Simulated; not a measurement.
Reaction (formal exchange of groups at the Si–N bond): `N[Si]1(F)C[SiH2]1` + `[AlH3]` → `F[Si]1([AlH2])C[SiH2]1` + NH₃

Calculated with an electronic-structure code (gas phase, PBE0-D4/def2-TZVP geometries, no zero-point term in ΔE). CCSD(T)/CBS adds triple-zeta CCSD(T) − MP2 to the extrapolated MP2 energy (def2 sets, frozen cores). This one scheme is used for every species. DFT in def2-TZVPP. B3LYP here is the variant with VWN-RPA as its local correlation; programs differ in this. Each species was taken in one conformer, which may not be the lowest.

| level | ΔE (kJ/mol) | difference from CCSD(T)/CBS |
| --- | --- | --- |
| PBE-D4 | -32.0 | -29.6 |
| r2SCAN-D4 | -13.2 | -10.8 |
| PBE0-D4 | -17.4 | -15.0 |
| B3LYP-D4 | -1.4 | 1.0 |
| ωB97X-V | 10.4 | 12.8 |
| ωB97M-V | 3.0 | 5.4 |
| B2PLYP | 5.5 | 7.9 |
| PBE | -29.3 | -26.9 |
| r2SCAN | -12.7 | -10.3 |
| PBE0 | -14.9 | -12.5 |
| B3LYP | 3.1 | 5.5 |
| HF/def2-TZVPP | 47.6 | 50.0 |
| MP2/def2-TZVPP | 6.8 | 9.2 |
| SCS-MP2/def2-TZVPP | 13.6 | 16.0 |
| CCSD/def2-TZVPP | 7.5 | 9.9 |
| CCSD(T)/def2-TZVPP | -2.0 | 0.4 |
| HF/def2-QZVPP | 48.3 | 50.7 |
| MP2/def2-QZVPP | 6.9 | 9.3 |
| SCS-MP2/def2-QZVPP | 14.2 | 16.6 |
| HF/CBS(def2) | 48.4 | 50.8 |
| MP2/CBS(def2) | 6.4 | 8.8 |
| CCSD/CBS(def2) | 7.1 | 9.5 |
| CCSD(T)/CBS | -2.4 | 0 |

Largest T1 diagnostic among the species: 0.015.

From PBE to PBE0 (25 % exact exchange), in def2-TZVPP and without D4, ΔE moves by +14.4 kJ/mol. In def2-TZVPP, CCSD(T) changes the Hartree–Fock value by −49.6 kJ/mol (the triples alone add −9.5 kJ/mol) and MP2 changes it by −40.7 kJ/mol. The D4 term adds −4.6 kJ/mol with B3LYP and −2.4 kJ/mol with PBE0; it sums over pairs of atoms, weighted by their polarisabilities, and B3LYP, whose exchange is more repulsive, gets the larger term.

CCSD(T)/CBS has its own doubt, a few kJ/mol and more with outer-core shells, so smaller differences from it don't rank the levels.

Wall times of runs on species here (4 to 11 atoms): PBE0-D4/def2-TZVPP single point (4 runs), 0.35 to 3.2 s each; B97M-V/def2-TZVPP single point (3 runs), 1 to 2.6 s each; r2SCAN-D4/def2-TZVPP single point (4 runs), 0.85 to 4.7 s each; PBE0-D4/def2-TZVP relaxation (4 runs), 1.1 to 30 s each; PBE0-D4/def2-TZVP vibrational analysis (3 runs), 6 to 54 s each; CCSD(T)/def2-TZVPP single point (4 runs), 0.85 s to 1.7 min each. They ran on 2 to 4 threads of various AMD EPYC processors (where recorded). Some hosts were shared, and the program was a development build.
